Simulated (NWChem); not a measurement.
```csv
,SMILES,formula,geometry optimised at
A,Cl[SeH],HSeCl,PBE0/def2-SVP
B,[Se](I)Cl,SeICl,PBE0/def2-SVP
C,[SeH][Te]I,HTeSeI,PBE0/def2-SVP
D,Br[Se]Cl,SeBrCl,PBE0/def2-SVP
```

Rank by static isotropic polarisability, lowest first, as NWChem gives it at PBE0/def2-SVPD; def2 core potentials past Kr. Flexible species stand in one conformer each, which need not be the lowest.

A (43.7 bohr³), D (66.1 bohr³), B (80.4 bohr³), C (112.3 bohr³)
